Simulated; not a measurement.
Ideal-gas functions of CHClF$_{4}$Si (`F[SiH](Cl)C(F)(F)F`) at 800 K and 1 bar, from a frequency run at PBE0-D4/def2-TZVP.

Molar mass 152.55 g/mol, point group C1 (symmetry number 1), electronic degeneracy 1, moments of inertia 200.013, 384.466, 474.136 u Å². Harmonic wavenumbers (cm⁻¹, unscaled): 37, 104, 146, 216, 270, 314, 426, 526, 531, 591, 746, 797, 812, 936, 1142, 1156, 1246, 2300.

Use S(trans) = R[1.5 ln M + 2.5 ln T − 1.1517]; rotational temperatures θ = 24.2544 K / I; S(rot) = R[ln(√π/σ · √(T³/θAθBθC)) + 1.5]; for each mode x = 1.438777 ν̃/T, S = R[x/(eˣ − 1) − ln(1 − e⁻ˣ)] and H = RT x/(eˣ − 1); 1 cm⁻¹ = 0.0119627 kJ/mol; R = 8.31446 J/(mol·K).

Task: By hand: the entropy, in J/(mol·K).

Result: Translation 192.1. Rotation: θ = 0.1213, 0.0631, 0.0512 K, giving 133.2. Vibration, mode by mode: 30.85, 22.27, 19.46, 16.23, 14.40, 13.18, 10.73, 9.08, 9.01, 8.19, 6.47, 6.00, 5.87, 4.90, 3.65, 3.58, 3.15, 0.69, in all 187.7. Electronic 0.0. Sum 513.0 J/(mol·K).

Task: By hand: H − E and G − E in kJ/mol, counted from the electronic energy.

Result: Zero-point energy ½ × 12296 × 0.0119627 = 73.5; thermal vibration 67.8; translation, rotation and pV give 4 RT = 26.6. H − E = 167.9 kJ/mol, and G − E = 167.9 − 800 × 513.0/1000 = -242.5 kJ/mol.

Vibration gives 37 % of the entropy, 72.6 J/(mol·K) of it from the modes under 150 cm⁻¹: soft modes count most, and the harmonic formula is weakest for them. The sum counts one conformer and one mirror image; others add a mixing term.

Wall times of runs on this molecule (8 atoms): PBE0-D4/def2-TZVP relaxation, 44 s; PBE0-D4/def2-TZVP vibrational analysis, 2.7 min. They ran on 4 threads (processor not recorded). The program was a development build.
